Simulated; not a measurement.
**Molecular dynamics of Si16H7NF3**

Input:

```yaml
accuracy: low
crystal:
  lattice:
    - [7.67918, 0.0, 0.0]
    - [3.83959, 6.650365, 0.0]
    - [0.0, 0.0, 19.128765]
  atoms:
    - { symbol: H, position: [0.1666667, 0.1666667, 0.0522773] }
    - { symbol: H, position: [0.6666667, 0.1666667, 0.0522773] }
    - { symbol: H, position: [0.1666667, 0.6666667, 0.0522773] }
    - { symbol: H, position: [0.6666667, 0.6666667, 0.0522773] }
    - { symbol: Si, position: [0.1666667, 0.1666667, 0.1306932] }
    - { symbol: Si, position: [0.6666667, 0.1666667, 0.1306932] }
    - { symbol: Si, position: [0.1666667, 0.6666667, 0.1306932] }
    - { symbol: Si, position: [0.6666667, 0.6666667, 0.1306932] }
    - { symbol: Si, position: [-0.16695105, 0.33389014, 0.1698252] }
    - { symbol: Si, position: [0.33365516, 0.33274736, 0.16945381] }
    - { symbol: Si, position: [-0.16648868, 0.8329221, 0.17025541] }
    - { symbol: Si, position: [0.33360604, 0.83286797, 0.17029963] }
    - { symbol: Si, position: [-0.15912654, 0.31871476, 0.29241469] }
    - { symbol: Si, position: [0.33598469, 0.32788684, 0.29214247] }
    - { symbol: Si, position: [-0.16160573, 0.82932374, 0.29310516] }
    - { symbol: Si, position: [0.33233397, 0.82939543, 0.29319211] }
    - { symbol: Si, position: [0.00515104, -0.010356, 0.3381763], spin: 0.22 }
    - { symbol: Si, position: [0.50346962, -0.00670177, 0.33082541] }
    - { symbol: Si, position: [0.00102417, 0.4929185, 0.32999532] }
    - { symbol: Si, position: [0.50635633, 0.49267504, 0.32979427] }
    - { symbol: F, position: [0.50364525, -0.00723955, 0.41599302] }
    - { symbol: F, position: [0.0032514, 0.49371713, 0.41540714] }
    - { symbol: F, position: [0.50184598, 0.49431891, 0.41522116] }
    - { symbol: "N", position: [0.09059931, 0.81705179, 0.45078685] }
    - { symbol: H, position: [0.16965667, 0.86853069, 0.47762406] }
    - { symbol: H, position: [-0.04105042, 0.85987765, 0.47589225] }
    - { symbol: H, position: [0.17149363, 0.66453999, 0.45032405] }
magnetization:
  spin_polarized: true
basis:
  ecutwfc: 500.0
kpoints:
  mp_grid: { grid: [2, 2, 1] }
hamiltonian:
  xc: r2scan
  dispersion: d3bj
  pseudopotentials: { kind: paw, paw: { folder: soft_1 } }
scf:
  occupations: { method: fermi_dirac, width: 0.05 }
  lower_state_search: "off"
md:
  timestep: 0.5
  n_steps: 30
  ensemble: nve
  temperature: 1400.0
  initial_velocities: maxwell_boltzmann
  seed: 690062
  constraints: [{ sites: [0, 1, 2, 3, 4, 5, 6, 7] }]
```

Run as:

```bash
$ dft run input.yaml --threads 4 --pin off --max-ram 10240MiB --backend cpu --events-out ev --progress --plain --runs-dir out
```

It starts from a relaxed structure.

Output, in part (step lines):

```
md step     0: t =     0.00 fs  T =  1400.0 K  F+E_penalty+E_count = -13153.84453935 eV  E_kin = 3.438316 eV  conserved = -13150.40622338 eV  (14 SCF iters)
[... lines left out ...]
```

The steps, from the saved trajectory:

```tsv
time (fs)	T (K)	potential energy less start (eV)	conserved less start (meV/atom)
0	1400	0.000	0.00
0.5	1393	0.019	0.02
1	1373	0.068	0.06
1.5	1347	0.132	0.10
2	1323	0.192	0.13
2.5	1305	0.238	0.12
3	1291	0.271	0.10
3.5	1279	0.300	0.08
4	1264	0.336	0.06
4.5	1244	0.384	0.06
5	1219	0.445	0.07
5.5	1191	0.516	0.08
6	1160	0.591	0.10
6.5	1132	0.661	0.12
7	1109	0.719	0.13
7.5	1092	0.759	0.13
8	1082	0.784	0.11
8.5	1074	0.803	0.07
9	1062	0.831	0.04
9.5	1043	0.878	0.03
10	1012	0.953	0.04
10.5	973	1.051	0.07
11	929	1.159	0.11
11.5	888	1.261	0.14
12	854	1.345	0.14
12.5	827	1.410	0.12
13	804	1.466	0.09
13.5	781	1.522	0.08
14	756	1.584	0.08
14.5	728	1.652	0.09
15	700	1.722	0.11
```

All steps were run. The conserved energy stayed within 0.15 meV per atom of its start (net change 0.11 meV per atom), so the integration is sound. A run of 0.015 ps of so small a system gives no equilibrium averages. Limits of this set-up: coarse k mesh, thin slab, slab without dipole correction, a typed lattice constant that wasn't relaxed here, low accuracy level.

Mean squared displacements from the first frame to the last: H 0.27 Å², Si 0.01 Å², F 0.04 Å², N 0.00 Å².

Last frame:

```xyz
27
Lattice="7.6792 0.0000 0.0000 3.8396 6.6504 0.0000 0.0000 0.0000 19.1288" Properties=species:S:1:pos:R:3
H 1.920 1.108 1.000
H 5.759 1.108 1.000
H 3.840 4.434 1.000
H 7.679 4.434 1.000
Si 1.920 1.108 2.500
Si 5.759 1.108 2.500
Si 3.840 4.434 2.500
Si 7.679 4.434 2.500
Si -0.049 2.247 3.292
Si 3.820 2.206 3.204
Si 1.761 5.648 3.256
Si 5.768 5.630 3.355
Si -0.016 2.171 5.659
Si 3.847 2.133 5.566
Si 1.866 5.596 5.572
Si 5.879 5.428 5.652
Si 0.055 -0.230 6.262
Si 3.811 0.042 6.300
Si 1.786 3.365 6.346
Si 5.713 3.286 6.324
F 3.608 0.034 7.876
F 1.873 3.135 7.953
F 5.677 3.482 7.945
N 3.836 5.396 8.680
H 4.863 5.309 8.653
H 3.771 5.453 9.743
H 3.544 4.550 8.240
```

The run took 24 min on 4 threads of Arm Neoverse V1, with other jobs on the host, peak memory 3.1 GiB.
